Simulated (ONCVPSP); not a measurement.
scandium: excitation energies, all-electron against ONCV

```
Element                 : scandium
Generator               : ONCVPSP 4.0.1
Type                    : optimised norm-conserving Vanderbilt (ONCV)
Functional              : LDA (Perdew-Zunger)
Relativity              : scalar-relativistic
Frozen core             : [Ne]
Valence charge          : 11
Reference configuration : 3s2 3p6 3d1 4s1.75 4p0.25
Partial waves           : 3s+4s: rc 2.10 bohr, ncon 4, nbas 8, qcut 5.9 1/bohr, 2 projectors; 3p+4p: rc 2.00 bohr, ncon 3, nbas 6, qcut 7.7 1/bohr, 2 projectors; 3d: rc 1.70 bohr, ncon 4, nbas 8, qcut 7.3 1/bohr, 2 projectors, debl 0.4 Ha
Local potential         : polynomial inside 1.20 bohr (lpopt 5, dvloc0 -1 Ha)
Core correction         : none
```

Energies are relative to the spin-unpolarised reference configuration 3s2 3p6 3d1 4s1.75 4p0.25; without spin polarisation the order of configurations can differ from experiment.

```json
{"valence configuration": "3s2 3p6 3d1 4s2 4p0", "charge": "0", "ΔE all-electron (eV)": "-0.697", "error AE − PS (meV)": "0.0"}
{"valence configuration": "3s2 3p6 3d1 4s1 4p0", "charge": "+1", "ΔE all-electron (eV)": "6.370", "error AE − PS (meV)": "-0.4"}
{"valence configuration": "3s2 3p6 3d1 4s0 4p0", "charge": "+2", "ΔE all-electron (eV)": "19.331", "error AE − PS (meV)": "-2.4"}
{"valence configuration": "3s2 3p6 3d1 4s1.5 4p0", "charge": "+0.5", "ΔE all-electron (eV)": "2.127", "error AE − PS (meV)": "-0.1"}
```

Levels in the configuration 3s2 3p6 3d1 4s0 4p0:

```tsv
level	all-electron (eV)	pseudo (eV)
3s	-70.157	-70.208
3p	-48.966	-48.991
3d	-18.127	-18.139
```

Cost: the ONCVPSP run behind this took 4.3 s (wall time) on one thread (processor not recorded).
